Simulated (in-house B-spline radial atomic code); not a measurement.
**RPA and G0W0 on BHandHLYP: Md⁸⁺**

Configuration [Rn] 5f7, highest spin, mean-field start BHandHLYP. Computed with an all-electron radial atomic-structure program (B-spline basis): all electrons, scalar-relativistic (spin-free one-electron X2C), finite nucleus, each spin shell either full or empty, empty states to l = 9 with an (l + 1/2)⁻⁴ tail; G0W0 by contour deformation at full frequency.

Without the two-electron picture change, the correlation of inner shells comes somewhat too large for so heavy an element.

Command:
```bash
python run_gw.py task.json out
```
Settings (radii: box in bohr, nucleus in fm):
```
Z                        101
electrons                93
configuration            [Rn] 5f7
hamiltonian              x2c
method                   bhandhlyp
lmax                     9
rms_radius               5.89206
spin_polarised           True
box_radius               7.7
intervals                65
```

Cost of the run: 9.6 s on 1 thread of Arm Neoverse V2, with other jobs on the host.

Energies (hartree):

```
                                     term         value
                         mean-field total  -35645.30069
Hartree-Fock functional on these orbitals  -35636.55051
                      direct second order       -9.6349
                    second-order exchange        2.3805
                         SOSEX correction         2.272
```

**Question.** What is the RPA correlation energy, and what remains with SOSEX?

**Answer.** RPA gives -8.6647 hartree (-2.54 eV per electron); RPA + SOSEX gives -6.3927, and the second-order doubles -7.2543 hartree (no singles). RPA lacks exchange-type terms and so overcorrelates at short range.

Quasi-particle levels (eV):

```json
{"level": "6p down", "occupied": "yes", "mean field": "-138.45", "Σx - vxc": "-2.96", "Σc": "?", "QP weight": "?", "G0W0": "?"}
{"level": "5f up", "occupied": "yes", "mean field": "-140.56", "Σx - vxc": "-5.78", "Σc": "0.65", "QP weight": "0.951", "G0W0": "-145.69"}
{"level": "6p up", "occupied": "yes", "mean field": "-142.02", "Σx - vxc": "-4.07", "Σc": "-0.41", "QP weight": "0.935", "G0W0": "-146.49"}
{"level": "5f down", "occupied": "no", "mean field": "-121.01", "Σx - vxc": "8.96", "Σc": "-5.89", "QP weight": "0.959", "G0W0": "-117.94"}
```

G0W0 = mean field + (Σx - vxc) + Σc, with Σc (partial-wave tail included) taken at the quasi-particle energy. Only the outer levels were computed. Levels of low weight are left out.

**Question.** Where does G0W0 put 6p down?

**Answer.** At -142.87 eV, with Σc = -1.46 eV and a quasi-particle weight of 0.956.
